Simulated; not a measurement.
Dy2+, configuration [Xe] 4f10.

All-electron calculation, scalar-relativistic Kohn-Sham, PBEsol, spin-polarised, spherical densities, point nucleus; open shells are filled with parallel spins first (spin-orbit coupling, left out, can overturn this in heavy ions). Program: a radial shooting solver on a logarithmic mesh with Libxc functionals.

Energy parts (eV):
part                      energy
total                 -330691.65
kinetic                356780.99
electron-nucleus      -808546.54
Hartree                128116.51
exchange-correlation    -7042.62

Orbitals (lengths in bohr, moments of r in powers of bohr):
orbital,occ.,eigenvalue (eV),<1/r>
1s up,1,-53654.79,74.56
1s down,1,-53654.79,74.56
2s up,1,-8946.443,17.32
2s down,1,-8946.397,17.32
2p up,3,-7940.166,16.09
2p down,3,-7940.133,16.09
3s up,1,-2002.422,6.372
3s down,1,-2000.841,6.376
3p up,3,-1693.571,5.973
3p down,3,-1691.996,5.976
3d up,5,-1296.220,5.666
3d down,5,-1295.009,5.669
4s up,1,-408.2477,2.689
4s down,1,-404.8153,2.688
4p up,3,-306.5770,2.465
4p down,3,-303.1832,2.464
4d up,5,-168.1949,2.173
4d down,5,-164.8500,2.171
4f up,7,-18.3260,1.571
4f down,3,-15.4232,1.536
5s up,1,-63.8241,1.024
5s down,1,-62.1088,1.012
5p up,3,-39.9674,0.8550
5p down,3,-38.7226,0.8420
5d up,0,-13.6971,0.5290
5d down,0,-13.2414,0.5142
6s up,0,-14.4276,0.3755
6s down,0,-14.2094,0.3711

The highest occupied level is 4f down at -15.423 eV. The density falls to 0.001 e/bohr^3 at r = 3.39 bohr. Spin moment in Bohr magnetons: 4.

Timing: the calculation behind this took 0.26 s (wall time) on one thread (processor not recorded).
